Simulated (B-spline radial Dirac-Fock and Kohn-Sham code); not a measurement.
# Relativistic shifts of the levels of Es⁵⁸⁺

System: the Es⁵⁸⁺ ion, configuration [Kr] 4d5.

Both columns are ΔSCF binding energies of the configuration average from a B-spline atomic structure program: non-relativistic Hartree-Fock with a point nucleus, and Dirac-Fock with a finite nucleus and the Coulomb interaction alone, averaged over the two j levels with weights 2j+1.

```csv
shell,Hartree-Fock (eV),Dirac-Fock (eV),shift (eV),shift (%)
1s,120877.5,142646.0,+21768.51,+18.01
2s,24083.2,30216.1,+6132.87,+25.47
2p,23433.5,25592.3,+2158.75,+9.21
3s,8525.6,10197.6,+1671.97,+19.61
3p,8214.7,8886.4,+671.66,+8.18
3d,7647.9,7656.6,+8.75,+0.11
4s,4113.4,4699.1,+585.69,+14.24
4p,3960.4,4209.4,+249.06,+6.29
4d,3706.6,3734.4,+27.85,+0.75
```

Relativity binds 1s, 2s, 2p, 3s, 3p, 3d, 4s, 4p, 4d more strongly, among those listed most of all 2s in relative terms.

Values without a named source are computed, but for edge energies of neutral atoms, which are taken from tables.
